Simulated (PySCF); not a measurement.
Calculation: TPSSh-D3(BJ)/def2-TZVP (PySCF). Isolated molecules, 0 K electronic values unless said otherwise. One relaxed conformer stands for a flexible species; it need not be the lowest. 

Reference species (SMILES): `[H]/[O+]=C/N` (charge +1, multiplicity 1).

```
Item                        Value
----------------------  ---------
HOMO                    -15.01 eV
HOMO–LUMO gap             7.37 eV
S1 oscillator strength      0.000
```

After one change: the HOMO increases by 0.68 eV; the HOMO–LUMO gap decreases by 1.67 eV; the S1 oscillator strength is nearly the same.

Problem. What was changed between the two runs? The new species is one of these.
A) `[H]/[O+]=C\[N+]#[C-]`
B) `[H]/[O+]=C\C(C)=O` (O–C–C–O torsion 0°)
C) `[H]/[O+]=C\C(C)C` (C–C–C–O torsion 119°)
D) `[H]/[O+]=C/SC` (C–S–C–O torsion 0°)

Solution. C, `[H]/[O+]=C\C(C)C` (C–C–C–O torsion 119°)
